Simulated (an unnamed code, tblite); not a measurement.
Removing an electron: trans-[VBr2(acac)2]- (C₁₀H₁₄Br₂O₄V⁻). Charge -1, multiplicity 3. Geometry: PBE-D4/def2-SVP. The unnamed code, gas phase; energy differences of separate SCF runs; the oxidised species is a doublet (the quartet lies 0.95 eV higher at PBE0-D4/def2-TZVP).

```xyz
31

V    -0.003    0.000    0.007
Br   -1.648    1.643    0.994
Br    1.643   -1.643   -0.977
O     1.025    0.014    1.707
C     2.053    0.714    1.999
C     2.655    0.437    3.363
C     2.634    1.693    1.160
C     2.127    2.036   -0.116
C     2.812    3.113   -0.934
O     1.104    1.506   -0.665
H     3.541    1.063    3.579
H     1.884    0.610    4.143
H     2.938   -0.634    3.425
H     3.516    2.235    1.529
H     3.678    3.566   -0.415
H     2.077    3.906   -1.185
H     3.150    2.676   -1.897
O    -1.028   -0.007   -1.694
C    -2.054   -0.706   -1.992
C    -2.655   -0.417   -3.354
C    -2.633   -1.695   -1.163
C    -2.129   -2.043    0.113
C    -2.809   -3.133    0.919
O    -1.112   -1.510    0.671
H    -3.525   -1.060   -3.588
H    -2.964    0.648   -3.395
H    -1.876   -0.554   -4.133
H    -3.511   -2.238   -1.539
H    -3.676   -3.579    0.396
H    -3.144   -2.711    1.889
H    -2.071   -3.928    1.154
```

The xTB rows come from tblite. Single mean-field runs in def2-TZVP are fitted with def2-universal-jkfit.

```csv
level,−HOMO (eV),vertical IE (eV),−LUMO (eV),HOMO–LUMO gap (eV)
GFN1-xTB,–,7.32,–,–
r2SCAN-D4/def2-TZVP,0.76,2.98,-0.19,0.95
B97M-V/def2-TZVP,0.97,3.12,-0.25,1.21
CAM-B3LYP-D4/def2-TZVP,3.78,3.83,-2.57,6.35
```

Question: Estimate the rows for GFN2-xTB, PBE-D4/def2-TZVP, PBE0-D4/def2-TZVP, BHLYP-D4/def2-TZVP.

Answer: 
| level | −HOMO (eV) | vertical IE (eV) | −LUMO (eV) | HOMO–LUMO gap (eV) |
| --- | --- | --- | --- | --- |
| GFN2-xTB | – | 7.56 | – | – |
| PBE-D4/def2-TZVP | 0.17 | 2.63 | -0.12 | 0.30 |
| PBE0-D4/def2-TZVP | 2.35 | 3.49 | -1.50 | 3.85 |
| BHLYP-D4/def2-TZVP | 3.81 | 4.27 | -2.57 | 6.39 |

Relaxing the oxidised species (PBE-D4/def2-SVP) changes its energy by -0.24 eV at PBE-D4/def2-TZVP, so the adiabatic ionisation energy to this nearest minimum is 2.39 eV. At PBE0-D4/def2-TZVP it is 3.15 eV.    HOMO and LUMO are the levels of the spin that leaves or enters (xTB has no such levels and no spin-polarisation term). Other spin states of the ions may lie lower, which would lower the ionisation energy or raise the affinity. Raw xTB energy differences between charge states are shifted by several eV; the methods need an empirical correction for them.

Run times (inputs of 31 atoms; wall time, on AMD EPYC 7R13): CAM-B3LYP-D4/def2-TZVP single point in the unnamed code (2 runs), 17 to 23 s each on one NVIDIA H100 GPU, with 2 threads; PBE0-D4/def2-TZVP single point in the unnamed code (2 runs), 22 to 31 s each on one NVIDIA H100 GPU, with 2 threads; B97M-V/def2-TZVP single point in the unnamed code (2 runs), 25 to 38 s each on one NVIDIA H100 GPU, with 2 threads. Each time covers all that its run computed. The hosts and some GPUs were shared, and the unnamed code was a development build.
